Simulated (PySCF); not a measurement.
Match the calculated data to a structure.

All candidates are C4H8OSSi.

| technique | computed result |
| --- | --- |
| 1H NMR | chemical shifts (computed TMS as zero) by class: 2.04 (3 H), 1.95 (1 H), 0.41 (3 H), 0.19 (1 H) ppm [GIAO PBE0/pcSseg-1] |
| NMR, other nuclei | isotropic shieldings of nuclei other than C and H, by class: 286 (1 O), 365 (1 Si), 694 (1 S) ppm [GIAO PBE0/pcSseg-1] |
| Dipole | 2.56 D [PBE0/pcSseg-1] |
| Rotational structure | rotational constants A, B, C: 2.296, 0.974, 0.849 GHz [GFN2-xTB] |
| 13C NMR | chemical shifts (computed TMS as zero) by class: 111.4 (1 C), 88.9 (1 C), 7.1 (1 C), 5.6 (1 C) ppm [GIAO PBE0/pcSseg-1] |

The electronic properties come from PySCF, for the isolated species, density fitting. Levels stand in brackets. Isolated species at its GFN2-xTB geometry (one conformer only). NMR classes are plain means over equivalent atoms (diastereotopic ones count apart unless rotation or inversion swaps them), as if these changed places fast.

Question: Which candidate is it?
A. `C=C(C=O)[SiH2]SC`
B. `C=C[SiH2]OC(C)=S`
C. `C=C1CCS[Si@@H]1O`
D. `CC#C[Si@](C)(O)S`
E. `CC#C[Si@@H](O)SC`

Answer: D. It is `CC#C[Si@](C)(O)S`. Numbering: `[CH3:1][C:2]#[C:3][Si@:4]([CH3:5])([OH:6])[SH:7]`. Its formula, C4H8OSSi, gives 2 degrees of unsaturation: 0 rings and 2 π bonds in the structure found. 4 carbons fall into 4 classes; from least to most shielded: alkyne carbon [C2] (111.4 ppm), alkyne carbon [C3] (88.9 ppm), Si-methyl carbon [C5] (7.1 ppm), propargylic carbon [C1] (5.6 ppm). Hydrogen classes from least to most shielded: 3 H on a propargylic carbon, C1 (2.04 ppm), 1 H on a silanol oxygen, O6 (1.95 ppm), 3 H on an Si-methyl carbon, C5 (0.41 ppm), 1 H on a sulfur bonded to Si and H, S7 (0.19 ppm). The other shieldings belong to: 286 ppm, silanol oxygen [O6]; 365 ppm, oxygen-bound silicon [Si4]; 694 ppm, sulfur bonded to Si and H [S7]. The optimised geometry has point group C1 and is an asymmetric top.

The others, at the same levels:
- `CC#C[Si@@H](O)SC` fails: its computed 13C shifts are 111.9 (1 C), 86.6 (1 C), 12.3 (1 C), 5.6 (1 C) ppm, 1H shifts are 5.25 (1 H), 2.10 (3 H), 2.04 (3 H), 1.76 (1 H) ppm and smallest rotational constant is 0.788 GHz (against 0.849 GHz).
- `C=C(C=O)[SiH2]SC` fails: its computed 13C shifts are 204.4 (1 C), 159.2 (1 C), 154.9 (1 C), 17.6 (1 C) ppm, 1H shifts are 9.91 (1 H), 7.16 (1 H), 6.87 (1 H), 4.88 (2 H), 2.41 (3 H) ppm and rotational constant A is 2.543 GHz (against 2.296 GHz).
- `C=C1CCS[Si@@H]1O` fails: its computed 13C shifts are 159.3 (1 C), 133.3 (1 C), 43.2 (1 C), 35.0 (1 C) ppm, 1H shifts are 6.34 (1 H), 5.94 (1 H), 5.49 (1 H), 2.78 (1 H), 2.67 (1 H), 2.57 (1 H), 2.46 (1 H), 1.80 (1 H) ppm and rotational constant A is 2.137 GHz (against 2.296 GHz).
- `C=C[SiH2]OC(C)=S` fails: its computed 13C shifts are 233.9 (1 C), 144.9 (1 C), 140.7 (1 C), 37.3 (1 C) ppm, 1H shifts are 6.64 (1 H), 6.60 (1 H), 6.11 (1 H), 5.35 (2 H), 2.83 (3 H) ppm and rotational constant A is 4.403 GHz (against 2.296 GHz).

Each candidate is one conformer, not necessarily the lowest. The conformers computed, where there is a choice (atom-mapped SMILES and torsion angles):
- `[CH3:1][C:2]#[C:3][Si@:4]([CH3:5])([OH:6])[SH:7]`: H–O6–Si4–C3 -74°, H–S7–Si4–C3 -60°
- `[CH3:1][C:2]#[C:3][Si@@H:4]([OH:5])[S:6][CH3:7]`: C3–Si4–S6–C7 54°, H–O5–Si4–C3 88°
- `[CH2:1]=[C:2]([CH:3]=[O:4])[SiH2:5][S:6][CH3:7]`: C1–C2–C3–O4 176°, C1–C2–Si5–S6 -103°, C2–Si5–S6–C7 -86°
- `[CH2:1]=[CH:2][SiH2:3][O:4][C:5]([CH3:6])=[S:7]`: C1–C2–Si3–O4 179°, C2–Si3–O4–C5 180°, Si3–O4–C5–C6 180°

The conformers of `C=C1CCS[Si@@H]1O` aren't listed.

Cost: 9 timed runs behind this (inputs of 15 atoms) took 28 s to 2.4 min of wall time each (median 52 s), on one thread of various Arm Neoverse and Intel Xeon processors. The hosts were shared with other jobs, which can slow a run.
